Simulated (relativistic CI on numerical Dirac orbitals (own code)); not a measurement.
Fr68+: sensitivity of the levels to the model

Base calculation: Dirac-Coulomb-Breit CI, separate exchange-only KLI orbitals for each configuration, model QED, unscaled Slater integrals.

Configurations in the expansion (outside the closed core [Ne]): 3s2 3p6 3d, 3s2 3p5 3d2, 3s 3p6 3d2, 3s2 3p6 4s, 3s2 3p6 4p, 3s2 3p6 4d, 3s2 3p5 3d 4s, 3s2 3p6 4f, 3s2 3p5 3d 4p, 3s2 3p5 3d 4d, 3s2 3p5 3d 4f, 3s 3p6 3d 4s, 3p6 3d2 4p, 3s 3p6 3d 4p, 3s2 3p6 5s, 3s 3p6 3d 4d, 3s2 3p6 5p, 3s2 3p6 5d, 3s 3p6 3d 4f, 3s2 3p6 5f, 3s2 3p6 5g, 3p6 3d3, 3p5 3d4, 3p5 3d3 4s, 3p6 3d2 4s, 3p5 3d2 4s2, 3p6 3d2 4d, 3p5 3d3 4d, 3p5 3d2 4s 4d. Double excitations out of closed p, d and f shells are left out; levels of such configurations are missing from the list, as are those of other unlisted configurations, and high levels can miss mixing partners. These lack a partner that the ground configuration has and come out too high: 3s2 3p5 3d 4p, 3s2 3p5 3d 4f.

Variants: (1) one mean potential for all configurations. Shifts of the energy above 3s2 3p6 3d 2D_3/2, in eV, for the lowest level and the first level of each name with at least 55 % of one term (blank where a level changes its place among those of its configuration and J or its character, or is not in the variant):

```tsv
Level	Base	Δ(1)
3s2 3p6 3d 2D_3/2	0.00	0.00
3s2 3p6 3d 2D_5/2	164.60	+0.01
3s2 3p5 3d2 4D°_1/2	319.04	-0.28
3s2 3p5 3d2 4G°_9/2	475.88	-0.28
3s2 3p5 3d2 2H°_11/2	489.19	-0.28
3s2 3p5 3d2 2G°_9/2	511.43	-0.28
3s2 3p5 3d2 2F°_5/2	543.34	-0.28
3s2 3p5 3d2 2P°_1/2	550.88	-0.28
3s2 3p5 3d2 4G°_11/2	639.65	-0.28
3s 3p6 3d2 4F_3/2	1363.43	-0.04
3s 3p6 3d2 4F_7/2	1523.98	-0.06
3s 3p6 3d2 4P_3/2	1537.37	-0.05
3s 3p6 3d2 2G_9/2	1544.35	-0.06
3s 3p6 3d2 2F_5/2	1548.39	-0.06
3s 3p6 3d2 2G_7/2	1555.29	-0.06
3s 3p6 3d2 2P_1/2	1565.43	-0.06
3s 3p6 3d2 4F_9/2	1690.18	-0.07
```

At this charge energies of transitions that change n are usually good to better than 1 %, and those within a shell (Δn = 0) to a few per cent.

Ionisation energy from the two ground configurations alone: base 8022.15 eV. The NIST ASD value (theoretical) is 8020 eV.

LS names give the leading component of a level, which can be under half, so a name can repeat, a term be missing and a line seem to break the LS rules.

Run times: of two timed runs behind this, the shorter took 2.9 s of wall time and the longer 3.5 s, on one thread of Intel Xeon Platinum 8375C (Ice Lake). The hosts were shared, so the times are rough.
